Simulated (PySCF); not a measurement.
Isomers of C4H12Ge, from PySCF 2.14.0, PBE0-D3(BJ)/def2-SVP geometry optimisation, gas phase. One conformer each, no zero-point energy, no frequencies.

**Question.** Which is lowest in electronic energy at this level?
A. `[H][Ge]([H])([CH2]C)[CH2]C` (GeEt2H2): A = 10986, B = 1437, C = 1335 MHz, dipole 0.82 D
B. `[CH3:1][CH2:2][GeH:3]([CH3:4])[CH3:5]` with C1–C2–Ge3–C4 63°: A = 3803, B = 2394, C = 1990 MHz, dipole 0.54 D
C. `[CH3:1][CH2:2][C@H:3]([CH3:4])[GeH3:5]` with C1–C2–C3–C4 -176°: A = 3675, B = 2168, C = 1468 MHz, dipole 0.91 D

**Answer.** B. That is `C[CH2][GeH]([CH3])[CH3]`, 7.9 kcal/mol below the next.

```tsv
SMILES	mapped SMILES	E (Eh)	relative (kcal/mol)	relative (kJ/mol)	dipole (D)
C[CH2][GeH]([CH3])[CH3]	[CH3:1][CH2:2][GeH:3]([CH3:4])[CH3:5]	-2235.83860	0.0	0.0	0.54
[H][Ge]([H])([CH2]C)[CH2]C	–	-2235.82596	7.9	33.2	0.82
CC[C@H](C)[GeH3]	[CH3:1][CH2:2][C@H:3]([CH3:4])[GeH3:5]	-2235.82021	11.5	48.3	0.91
```

Time and hardware: 3 timed runs behind this (PBE0-D3(BJ)/def2-SVP geometry optimisation; inputs of 17 atoms) needed 55 to 64 s of wall time each, on one thread of Arm Neoverse V2 (where recorded). Some hosts were shared with other jobs, which can slow a run.
